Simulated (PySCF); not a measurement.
Field gradients from PBE0/pcSseg-1 densities (PySCF, non-relativistic) at GFN2-xTB geometries, isolated species, one conformer each; χzz is the principal value of largest magnitude, with Q(14N) = 0.02044 b, Q(35Cl) = −0.0817 b, Q(17O) = −0.0256 b. GFN2-xTB bond lengths can be off by several hundredths of an ångström, more for odd bonds, and the gradients follow them. A larger basis could move these couplings by a tenth or more.

(1) Rank these 14N sites by the size of the quadrupole coupling, smallest first.
A. N6 (nitrogen bridging silicon atoms) in `[NH2:1][CH2:2][C:3]1([Si@H:4]([F:5])[NH:6][SiH3:7])[CH2:8][CH2:9]1`
B. The primary amine nitrogen of `C/C(=C/CCN)C(Cl)Cl`
C. The secondary amine nitrogen of `C=C1C[C@H]1CNCCC`
D. The imine nitrogen of `FC(F)=C(F)[C@@H]1C[C@H](F)CC=N1`
E. N5 (nitrogen bridging silicon atoms) in `[CH3:1][C@@H:2]1[NH:3][SiH2:4][N:5]([CH3:6])[SiH2:7][C@@H:8]1[F:9]`
F. N3 (silicon-bound nitrogen) in `[CH3:1][C@@H:2]1[NH:3][SiH2:4][N:5]([CH3:6])[SiH2:7][C@H:8]1[F:9]`

(2) These 35Cl couplings (χzz in MHz, η) are listed in rising order: (-82.91, 0.08); (-77.68, 0.07); (-62.14, 0.20); (-42.49, 0.09). Assign them to: the vinyl chlorine of `ClC1=CCCS1`; Cl6 (silicon-bound chlorine) in `[SiH3:1]/[C:2](=[CH:3]\[S:4][SiH2:5][Cl:6])[C:7]([Cl:8])([Cl:9])[Cl:10]`; the chlorine bonded to C of `O=C(Cl)c1sccc1F`; the chlorine bonded to C of `O=c1ccsc(Cl)c1F`.

(3) These 17O couplings (χzz in MHz, η) are listed in rising order: (-9.668, 0.43); (-6.159, 0.04); (9.034, 0.32); (11.42, 0.24). Assign them to: the siloxane oxygen of `CN[Si@H](N)O[SiH2]C(C)C`; the carbonyl oxygen of `O=C(Cl)c1sccc1F`; the carbonyl oxygen of `O=c1ccsc(Cl)c1F`; the silyl ether oxygen of `CN[Si@](N)([SiH3])OC(C)C`.

## Answers

(1) A (3.367 MHz), E (3.935 MHz), F (4.863 MHz), D (5.288 MHz), B (5.592 MHz), C (5.841 MHz).

(2) -82.91 MHz, η 0.08: the chlorine bonded to C of `O=c1ccsc(Cl)c1F`; -77.68 MHz, η 0.07: the vinyl chlorine of `ClC1=CCCS1`; -62.14 MHz, η 0.20: the chlorine bonded to C of `O=C(Cl)c1sccc1F`; -42.49 MHz, η 0.09: Cl6 (silicon-bound chlorine) in `[SiH3:1]/[C:2](=[CH:3]\[S:4][SiH2:5][Cl:6])[C:7]([Cl:8])([Cl:9])[Cl:10]`.

(3) -9.668 MHz, η 0.43: the silyl ether oxygen of `CN[Si@](N)([SiH3])OC(C)C`; -6.159 MHz, η 0.04: the siloxane oxygen of `CN[Si@H](N)O[SiH2]C(C)C`; 9.034 MHz, η 0.32: the carbonyl oxygen of `O=C(Cl)c1sccc1F`; 11.42 MHz, η 0.24: the carbonyl oxygen of `O=c1ccsc(Cl)c1F`.

All sites together:

```
nucleus                                                                                                        site  Vzz (au)     η  χzz (MHz)
    14N                                                       the imine nitrogen of FC(F)=C(F)[C@@H]1C[C@H](F)CC=N1    -1.101  0.25     -5.288
    14N  N6 (nitrogen bridging silicon atoms) in [NH2:1][CH2:2][C:3]1([Si@H:4]([F:5])[NH:6][SiH3:7])[CH2:8][CH2:9]1    -0.701  0.52     -3.367
    14N  N5 (nitrogen bridging silicon atoms) in [CH3:1][C@@H:2]1[NH:3][SiH2:4][N:5]([CH3:6])[SiH2:7][C@@H:8]1[F:9]    -0.819  0.63     -3.935
    14N            N3 (silicon-bound nitrogen) in [CH3:1][C@@H:2]1[NH:3][SiH2:4][N:5]([CH3:6])[SiH2:7][C@H:8]1[F:9]    -1.012  0.40     -4.863
    14N                                                            the primary amine nitrogen of C/C(=C/CCN)C(Cl)Cl    -1.164  0.11     -5.592
    14N                                                            the secondary amine nitrogen of C=C1C[C@H]1CNCCC    -1.216  0.07     -5.841
   35Cl                                                                            the vinyl chlorine of ClC1=CCCS1     4.047  0.07     -77.68
   35Cl     Cl6 (silicon-bound chlorine) in [SiH3:1]/[C:2](=[CH:3]\[S:4][SiH2:5][Cl:6])[C:7]([Cl:8])([Cl:9])[Cl:10]     2.213  0.09     -42.49
   35Cl                                                                 the chlorine bonded to C of O=C(Cl)c1sccc1F     3.237  0.20     -62.14
   35Cl                                                                 the chlorine bonded to C of O=c1ccsc(Cl)c1F     4.319  0.08     -82.91
    17O                                                              the siloxane oxygen of CN[Si@H](N)O[SiH2]C(C)C     1.024  0.04     -6.159
    17O                                                                      the carbonyl oxygen of O=C(Cl)c1sccc1F    -1.502  0.32      9.034
    17O                                                                      the carbonyl oxygen of O=c1ccsc(Cl)c1F    -1.898  0.24      11.42
    17O                                                          the silyl ether oxygen of CN[Si@](N)([SiH3])OC(C)C     1.607  0.43     -9.668
```

Cost: 12 timed runs behind this (PBE0/pcSseg-1 NMR shielding; inputs of 11 to 25 atoms) took 13 s to 2.1 min of wall time each (median 83 s), on one thread of various AMD EPYC, Arm Neoverse and Intel Xeon processors (where recorded). Some hosts were shared, so the times are rough.
